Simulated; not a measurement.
PBE exchange is replaced step by step with exact exchange (0 % is PBE, 25 % PBE0; no dispersion term), basis def2-SVPD. System: mer-[Fe(H2O)3(CN)3]- (C₃H₆FeN₃O₃⁻). The state is a singlet with charge -1. Geometry: PBE0-D4/def2-SVPD.

Geometry of the singlet:

```xyz
16

Fe    0.0459    0.0411   -0.0953
O     0.0029   -0.3235    1.9513
H    -0.0579    0.5949    2.2477
H     0.9264   -0.5823    2.0611
O     0.0906    0.3603   -2.1423
H     0.5266   -0.4670   -2.3864
H     0.7916    1.0253   -2.1441
O    -1.9061   -0.7468   -0.2203
H    -2.3943   -0.0390    0.2226
H    -1.8832   -1.5052    0.3725
C     1.7944    0.7976    0.0424
N     2.8631    1.2712    0.1004
C     0.7158   -1.7734   -0.4282
N     1.0073   -2.8787   -0.6783
C    -0.8923    1.7120    0.3333
N    -1.6308    2.5136    0.7635
```

The restricted singlet is unstable towards broken spin symmetry at other levels; at PBE-D4/def2-SVPD, PBE with 10 % exact exchange/def2-SVPD, PBE with 15 % exact exchange/def2-SVPD, PBE0-D4/def2-SVPD and others this wasn't settled. The geometry of the singlet was relaxed on an unsound state (restricted singlet, unstable towards broken spin symmetry at other levels and untested here). At PBE0-D4/def2-TZVPD a quintet of charge -1 lies 0.89 eV below the restricted singlet, each at its own geometry.

| exact exchange (%) | HOMO (eV) | LUMO (eV) | gap (eV) |
| --- | --- | --- | --- |
| 0 | -0.55 | 0.96 | 1.51 |
| 10 | -1.36 | 1.69 | 3.05 |
| 15 | -1.74 | 2.00 | 3.75 |
| 40 | -3.81 | 2.91 | 6.72 |

Q: Estimate the row for 25 %.

A: 
```tsv
exact exchange (%)	HOMO (eV)	LUMO (eV)	gap (eV)
25	-2.55	2.45	5.00
```

Run times: 5 timed runs behind this (inputs of 16 atoms) took 2.9 to 7 s of wall time each (median 5.5 s), on 4 threads of Intel Xeon 6975P-C. For example: PBE-D4/def2-SVPD single point, 2.9 s; PBE0-D4/def2-SVPD single point, 5.5 s. Launch command: `dft run in.yaml --threads 4 --pin off --events-out ev --progress --plain --max-ram 8704MiB`. The times give a sense of scale, and aren't a controlled comparison. The hosts were shared, so the times are rough. The program was a development build.
